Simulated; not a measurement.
Exchange energies: the exact (Fock) value of the Kohn-Sham orbitals and density-functional approximations, as 100 (|E| - |E exact|)/|E exact|, negative where the magnitude is too small. Species: Fr+ [Rn]; In3+ [Kr] 4d10; La3+ [Xe]; Pr49+ [Ne]; Al3+ [Ne]. Calculated with a radial shooting solver on a logarithmic mesh with Libxc functionals: non-relativistic Kohn-Sham, PBE, spin-polarised, spherical densities, point nucleus. Every spin shell is full or empty, so the densities are truly spherical. Functionals are evaluated on that one density, not self-consistently.

functional            Fr+      In3+      La3+     Pr49+      Al3+
exact (hartree)  -394.255  -153.158  -193.720  -97.9305  -17.4057
LDA                 -3.71     -4.94     -4.63     -8.11     -8.63
WC                  -0.64     -0.91     -0.82     -1.96     -1.79
AM05                -3.53     -4.59     -4.33     -7.01     -7.38
G96                 +0.43     +0.31     +0.36     -0.10     +0.10
TPSS                -0.49     -0.30     -0.34     -0.21     +0.29
revTPSS             -0.94     -0.94     -0.94     -0.95     -0.32
r2SCAN              -0.23     -0.11     -0.14     -0.05     +0.13
MS2                 -0.71     -0.61     -0.62     -0.36     +0.18

Time and hardware: 5 timed runs behind this took 0.1 to 0.34 s of wall time each (median 0.22 s), on one thread (processor not recorded).
